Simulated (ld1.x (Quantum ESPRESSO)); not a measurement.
**Building the PAW potential for Rb (Z = 37) (PBE, scalar-relativistic).**

| Item | Value |
| --- | --- |
| Element | Rb |
| Generator | ld1.x (Quantum ESPRESSO) 7.5 |
| Type | PAW |
| Functional | PBE |
| Relativity | scalar-relativistic |
| Frozen core | [Ar] 3d10 |
| Valence charge | 9 |
| Reference configuration | 4s2 4p6 4d1 5s0 5p0 |
| Partial waves | 4s (bound): rcut 1.90, rcutus 2.05 bohr; 5s (bound, empty): rcut 1.90, rcutus 2.05 bohr; 4p (bound): rcut 2.30, rcutus 2.75 bohr; 5p (bound, empty): rcut 2.30, rcutus 2.75 bohr; 4d (bound): rcut 3.25, rcutus 4.40 bohr; 4d channel at 0.4 Ry: rcut 3.25, rcutus 4.40 bohr |
| Local potential | all-electron potential smoothed inside 3.65 bohr (lloc = -1) |
| Core correction | a·sin(br)/r model core, default radius (ld1.x builds one for every PAW set, though the input has nlcc=.false.) |
| Augmentation charge | PSQ, inside the norm-conserving radii |

Q: Does the generator finish with these settings?

A: Yes, a potential is produced and its reference levels are reproduced.

Q: Estimate the cutoffs (Ry, on a coarse ladder) from which the occupation-weighted sum of valence levels, in a spherical-Bessel basis at the reference potential, stays within 10 and 1 mRy of its value at 400 Ry.

A: 12 Ry and 18 Ry.

Q: Does the potential have ghost states?

A: No extra level below or beside the all-electron valence levels (s, p, d, f tested).

Q: Is the overlap operator S = 1 + Σ q|β⟩⟨β| positive definite (Bessel basis up to 400 Ry)?

A: Yes: its lowest eigenvalue is 0.12 (p channel).

Its largest configuration-test error is +0.5 meV (4s2 4p6 4d0 5s1 5p0). Test run stopped at test 5 of 7 (negative rho), 1 before it not solved. Not counted: 4s1 4p6 4d0 5s1 5p0 (solver errors, printed error -408 eV).

Timing: the calculation behind this took 1.6 s on one thread (processor not recorded).
